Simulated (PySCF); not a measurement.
Cl4F2In2, singlet, at a GFN2-xTB geometry (such geometries of metal compounds can be far from the true shape) (all electrons, no relativity). Base run: PySCF with HF/3-21G.

The PySCF input:
```python
from pyscf import gto, scf

mol = gto.M(
    atom='''
In    1.758312   -0.009958   -0.011567
In   -1.758312    0.009958    0.011567
F     0.007833    1.390074   -0.006021
Cl    2.461676   -0.004584    2.144354
Cl    2.433146   -0.023138   -2.176553
F    -0.007833   -1.390074    0.006021
Cl   -2.433146    0.023138    2.176553
Cl   -2.461676    0.004584   -2.144354
''',
    basis='3-21g',
    charge=0,
    spin=0,
    verbose=4,
    symmetry=True,
)

mf = scf.RHF(mol)
mf.kernel()
mf.analyze()
```

Variants of this job, named by their change:

```json
[
 {"change": "base", "ΔE vs base (eV)": "0.00", "point group used": "D2h", "SCF cycles": "9", "outcome": "converged"},
 {"change": "symmetry = off", "ΔE vs base (eV)": "0.00", "point group used": "C1", "SCF cycles": "9", "outcome": "converged"},
 {"change": "symmetry_subgroup = C2v", "ΔE vs base (eV)": "0.00", "point group used": "C2v", "SCF cycles": "9", "outcome": "converged"},
 {"change": "irrep_nelec = Ag:42 B1g:10 B2g:16 B3g:22 Au:8 B1u:38 B2u:26 B3u:22", "ΔE vs base (eV)": "22.90", "point group used": "D2h", "SCF cycles": "11", "outcome": "converged"},
 {"change": "irrep_nelec = Ag:42 B1g:10 B2g:16 B3g:22 Au:10 B1u:38 B2u:26 B3u:20", "ΔE vs base (eV)": "59.38", "point group used": "D2h", "SCF cycles": "11", "outcome": "converged"},
 {"change": "irrep_nelec = Ag:42 B1g:12 B2g:14 B3g:24 Au:8 B1u:38 B2u:26 B3u:20", "ΔE vs base (eV)": "60.01", "point group used": "D2h", "SCF cycles": "10", "outcome": "converged"},
 {"change": "symmetry_subgroup = D2", "ΔE vs base (eV)": "-", "point group used": "-", "SCF cycles": "-", "outcome": "input refused"},
 {"change": "symmetry_subgroup = C2h", "ΔE vs base (eV)": "0.00", "point group used": "C2h", "SCF cycles": "9", "outcome": "converged"},
 {"change": "irrep_nelec = Ag:44 B1g:10 B2g:14 B3g:24 Au:8 B1u:38 B2u:26 B3u:20", "ΔE vs base (eV)": "18.26", "point group used": "D2h", "SCF cycles": "11", "outcome": "converged"}
]
```

- symmetry_subgroup = D2: ended with `pyscf.lib.exceptions.PointGroupSymmetryError: D2 not in Ablien subgroup of D2h`
